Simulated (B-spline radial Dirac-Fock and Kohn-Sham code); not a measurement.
Am 7s: cross section and angular parameters

System: atomic americium in the configuration 1s2 2s2 2p6 3s2 3p6 3d10 4s2 4p6 4d10 4f14 5s2 5p6 5d10 5f7 6s2 6p6 7s2; threshold 5.29 eV (orbital energy of the model). Model: Dirac-Hartree-Slater photoionisation with a Latter tail; cross sections with all multipoles, angular parameters from the dipole term and its interference with E2. Program: a radial atomic solver.

The run's input, task.json:

```json
{"items": [{
  "Z": 95,
  "q": 0,
  "cfg": [[1, 0, 2], [2, 0, 2], [2, 1, 6], [3, 0, 2], [3, 1, 6], [3, 2, 10], [4, 0, 2], [4, 1, 6], [4, 2, 10], [4, 3, 14], [5, 0, 2], [5, 1, 6], [5, 2, 10], [5, 3, 7], [6, 0, 2], [6, 1, 6], [7, 0, 2]],
  "A": 243,
  "rrms": 5.9048,
  "do": "xps",
  "hv": [52.1, 60, 61.2, 73.5, 80, 90.7, 129.0, 130.0, 200, 266.0, 393.0, 400, 493.0, 635.0, 665.0, 800, 860.0, 864.0, 888.0, 1486.9, 2100.0, 2610.0, 4000, 4410.0, 5000.0, 5414.7, 8850.0, 9740.0, 10500.0, 10800.0],
  "edges": {"K": 124982.0, "L1": 23808.0, "L2": 22952.0, "L3": 18510.0, "M1": 6133.0, "M2": 5739.0, "M3": 4698.0, "M4": 4096.0, "M5": 3890.0, "N1": 1620.0, "N2": 1438.0, "N3": 1165.0, "N4": 880.0, "N5": 829.0, "N6": 461.0, "N7": 446.0, "O1": 365.0, "O2": 298.0, "O3": 219.0, "O4": 116.0, "O5": 106.0}
}]}
```

Launch: `python xray2_run.py task.json out`

For linearly polarised light dσ/dΩ = σ/(4π) [1 + β P₂(cos θ) + (δ + γ cos²θ) sin θ cos φ], with θ from the polarisation vector and φ the angle between the beam and the projection of the electron momentum on the plane normal to the polarisation.

```
hν (eV)   σ (kb)       β       γ
   52.1     21.1  -0.840  -0.030
     60     16.4  -0.765  -0.055
   61.2     15.9  -0.751  -0.058
   73.5     11.9  -0.580  -0.074
     80     10.5  -0.485  -0.075
   90.7     8.75  -0.334  -0.070
    129     5.51   0.111  -0.019
    130        ?       ?       ?
    200     3.18   0.599   0.101
    266     2.22   0.847   0.195
    393     1.34   1.112   0.332
    400     1.31   1.122   0.338
    493    0.991   1.232   0.409
    635    0.699   1.342   0.487
    665    0.656   1.360   0.500
    800    0.504   1.425   0.549
    860    0.454   1.448   0.565
    864    0.451   1.449   0.566
    888    0.433   1.458   0.572
 1486.9    0.200   1.587   0.632
   2100    0.116   1.651   0.614
   2610   0.0817   1.684   0.572
   4000   0.0401   1.735   0.418
   4410   0.0340   1.745   0.373
   5000   0.0275   1.758   0.309
 5414.7   0.0240   1.765   0.266
   8850   0.0100   1.803  -0.013
   9740  0.00841   1.808  -0.062
  10500  0.00732   1.813  -0.097
  10800  0.00695   1.814  -0.109
```

Question: Give the values at 130 eV.

Answer: σ = 5.46 kb, β = 0.120, γ = -0.018. For an s subshell δ is negligible.

Values without a named source are computed, but for edge energies of neutral atoms, which are taken from tables.
